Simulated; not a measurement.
The numbers below are computed, except where a source is named.
Minus the highest occupied eigenvalue as an estimate of the ionisation energy, Ir60+ to Ir76+. The LB94 potential has the -1/r tail that LDA and GGA lack but no energy functional. Level of theory: Dirac Kohn-Sham, LB94 model potential, spin-unpolarised, spherical densities, finite nucleus; open shells fill j = l - 1/2 first; Fermi nuclear charge, rms radius 5.4032 fm (a radial shooting solver on a logarithmic mesh with Libxc functionals).

Ir60+: configuration [Ne] 3s2 3p5; HOMO 3p3/2; -e(HOMO) (eV) 6443.2; <r> (bohr) 0.179; IE, NIST (eV) 6441; kind theory
Ir61+: configuration [Ne] 3s2 3p4; HOMO 3p3/2; -e(HOMO) (eV) 6575.5; <r> (bohr) 0.178; IE, NIST (eV) 6580; kind theory
Ir62+: configuration [Ne] 3s2 3p3; HOMO 3p3/2; -e(HOMO) (eV) 6708.6; <r> (bohr) 0.177; IE, NIST (eV) 6708; kind theory
Ir63+: configuration [Ne] 3s2 3p2; HOMO 3p1/2; -e(HOMO) (eV) 7292.0; <r> (bohr) 0.164; IE, NIST (eV) 7274; kind theory
Ir64+: configuration [Ne] 3s2 3p1; HOMO 3p1/2; -e(HOMO) (eV) 7436.3; <r> (bohr) 0.163; IE, NIST (eV) 7421; kind theory
Ir65+: configuration [Ne] 3s2; HOMO 3s1/2; -e(HOMO) (eV) 7742.6; <r> (bohr) 0.173; IE, NIST (eV) 7710; kind theory
Ir66+: configuration [Ne] 3s1; HOMO 3s1/2; -e(HOMO) (eV) 7878.9; <r> (bohr) 0.173; IE, NIST (eV) 7850; kind theory
Ir67+: configuration [Ne]; HOMO 2p3/2; -e(HOMO) (eV) 17017.0; <r> (bohr) 0.0671; IE, NIST (eV) 17040; kind theory
Ir68+: configuration [He] 2s2 2p5; HOMO 2p3/2; -e(HOMO) (eV) 17369.9; <r> (bohr) 0.0667; IE, NIST (eV) 17390; kind theory
Ir69+: configuration [He] 2s2 2p4; HOMO 2p3/2; -e(HOMO) (eV) 17725.0; <r> (bohr) 0.0663; IE, NIST (eV) 17770; kind theory
Ir70+: configuration [He] 2s2 2p3; HOMO 2p3/2; -e(HOMO) (eV) 18082.1; <r> (bohr) 0.0659; IE, NIST (eV) 18120; kind theory
Ir71+: configuration [He] 2s2 2p2; HOMO 2p1/2; -e(HOMO) (eV) 20227; <r> (bohr) 0.0578; IE, NIST (eV) 20210; kind theory
Ir72+: configuration [He] 2s2 2p1; HOMO 2p1/2; -e(HOMO) (eV) 20634; <r> (bohr) 0.0574; IE, NIST (eV) 20650; kind theory
Ir73+: configuration [He] 2s2; HOMO 2s1/2; -e(HOMO) (eV) 21239; <r> (bohr) 0.0699; IE, NIST (eV) 21200; kind theory
Ir74+: configuration [He] 2s1; HOMO 2s1/2; -e(HOMO) (eV) 21568; <r> (bohr) 0.0696; IE, NIST (eV) 21556.6; kind theory
Ir75+: configuration [He]; HOMO 1s1/2; -e(HOMO) (eV) 86589; <r> (bohr) 0.0173; IE, NIST (eV) 86442.4; kind theory
Ir76+: configuration 1s1; HOMO 1s1/2; -e(HOMO) (eV) 87900; <r> (bohr) 0.0173; IE, NIST (eV) 88114; kind theory

Reference values: NIST Atomic Spectra Database (exp. = measured, semi-emp. = semi-empirical, theory = theoretical value adopted there). Spin polarisation and multiplet splitting are left out.

Beside tabulated values, note that spin-unpolarised runs miss the spin-polarisation part of the exchange energy of open shells.

Timing: 17 timed runs behind this took 0.02 to 0.05 s of wall time each (median 0.03 s), on one thread (processor not recorded).
